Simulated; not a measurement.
Method: frozen-core CCSD(T)/cc-pVTZ // r2SCAN-D4/def2-TZVP. The restricted HF reference is unstable towards unrestricted orbitals.

Input:
```yaml
crystal:
  periodic: [false, false, false]
  atoms:
    - { symbol: O, position_ang: [2.99777, 0.366389, -0.454462] }
    - { symbol: Si, position_ang: [1.42172, 0.573489, -0.044958] }
    - { symbol: Si, position_ang: [0.032248, -0.860284, 0.872824] }
    - { symbol: Si, position_ang: [-1.994194, -0.010508, 0.075372] }
    - { symbol: H, position_ang: [3.290006, -0.54196, -0.587077] }
    - { symbol: H, position_ang: [1.271919, 2.041644, 0.098873] }
    - { symbol: H, position_ang: [0.354202, -2.191328, 0.263619] }
    - { symbol: H, position_ang: [-2.351118, -0.435404, -1.304619] }
    - { symbol: H, position_ang: [-3.11226, -0.417776, 0.968884] }
    - { symbol: H, position_ang: [-1.910296, 1.475738, 0.111541] }
basis:
  gaussian: { orbitals: cc-pVTZ }
correlation:
  method: ccsd_t
```

Output:

```
Functional definition: HF
1253 factors; integrals over basis functions are off by at most 1.2e-3 eV
mean field evaluation 1: about -25716.7784 eV, gradient 3.5e1 eV
mean field evaluation 2: about -25717.0902 eV, gradient 3.5e1 eV
mean field evaluation 4: about -25720.0917 eV, gradient 3.6e0 eV
mean field evaluation 8: about -25720.1698 eV, gradient 2.4e-1 eV
mean field evaluation 16: about -25720.1703 eV, gradient 3.0e-6 eV
mean field evaluation 32: about -25710.7866 eV, gradient 2.6e0 eV
mean field -25720.17033395 eV, -945.1988260152 hartree, gradient 3.0e-6 eV, S^2 0.000000; 0 other end points of the search recorded, 0 dependent functions left out; unrestricted orbitals would lower it
16 core orbitals not correlated
reference -25720.17033395 eV, -945.1988260152 hartree; 12, 12 occupied and 188, 188 virtual orbitals, 1253 factors
second order -16.58754040 eV of doubles, -0.00000000 eV of singles
cycle   1  -17.35651914 eV  change   -7.7e-1 eV  update   1.1e-1
cycle   2  -17.88646873 eV  change   -5.3e-1 eV  update   3.8e-2
cycle   3  -18.01189752 eV  change   -1.3e-1 eV  update   2.1e-2
cycle   4  -18.00056500 eV  change    1.1e-2 eV  update   6.7e-3
cycle   5  -17.99641653 eV  change    4.1e-3 eV  update   3.1e-3
cycle   6  -17.99685299 eV  change   -4.4e-4 eV  update   1.3e-3
cycle   7  -17.99632286 eV  change    5.3e-4 eV  update   5.1e-4
cycle   8  -17.99645850 eV  change   -1.4e-4 eV  update   2.4e-4
cycle   9  -17.99659014 eV  change   -1.3e-4 eV  update   8.8e-5
cycle  10  -17.99656071 eV  change    2.9e-5 eV  update   3.4e-5
cycle  11  -17.99655642 eV  change    4.3e-6 eV  update   1.5e-5
perturbative correction -0.77679078 eV, -0.0285465346 hartree
Total energy: -25738.94368116 eV, -945.8887337999 hartree
```

Cost: around 2.2 core-minutes (rough).
